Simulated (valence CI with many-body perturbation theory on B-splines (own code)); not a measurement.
# E1 transitions of Db⁴¹⁺

Level of theory: configuration interaction combined with many-body perturbation theory (CI+MBPT): four valence electrons over a frozen Dirac-Fock core [Kr] 4d10 4f14, a basis of 11 s, 11 p, 9 d, 7 f, 5 g, 2 h, 1 i functions for each j, with the one-electron correlation potential Σ1, the two-electron term Σ2, the three-electron term Σ3, Breit, model QED; selected CI, second order for the rest (own B-spline code, finite nucleus).

The last digits are not significant, and no measured levels were compared; by estimate large intervals hold to a few tenths of a per cent, small ones and those within an open d or f shell to about a per cent. The list stops below the first excitations out of the core. The start configuration was taken from a lighter ion of the sequence.

Lines 1 to 5 of 5 in falling wavelength, among levels below 2484200 cm⁻¹, chosen from the strongest by gf and those to the six lowest levels. Wavelengths and rates use the calculated energies. Electric multipoles are in the length gauge, E1 and E2 with the static RPA response of the core. Weak lines are less certain than strong ones. Lines between different terms over intervals too small for the method are left out, as are lines whose strength nearly cancels.

Levels are named by their leading jj configuration (3d3/2^4 stands for four electrons in 3d with j = 3/2), which in mixed levels can hold well under half, so a name can repeat and another be missing.

```csv
λ vac (Å),Upper,Lower,A (s⁻¹),log gf,Branch %
134.1,(5s 5p1/2^2 5p3/2) J=2,(5s^2 5p1/2 5p3/2) J=2,1.81e+10,-0.61,47.9
129.6,(5s 5p1/2^2 5p3/2) J=2,(5s^2 5p1/2 5p3/2) J=1,1.97e+10,-0.61,52.0
120.2,(5s 5p1/2^2 5p3/2) J=1,(5s^2 5p1/2 5p3/2) J=2,5.41e+10,-0.45,3.9
116.5,(5s 5p1/2^2 5p3/2) J=1,(5s^2 5p1/2 5p3/2) J=1,1.48e+10,-1.04,1.1
44.89,(5s 5p1/2^2 5p3/2) J=1,(5s^2 5p1/2^2) J=0,1.32e+12,0.08,95.1
```

Question: How does gf follow from A for the line at 120.2 Å?

Answer: gf = 1.4992 × (2J+1)_upper × A / σ², with σ = 832170 cm⁻¹ and 2J+1 = 3: gf = 0.351.

The calculation behind this took 82 s on one thread of Arm Neoverse V2. The host was shared with other jobs, which can slow a run.
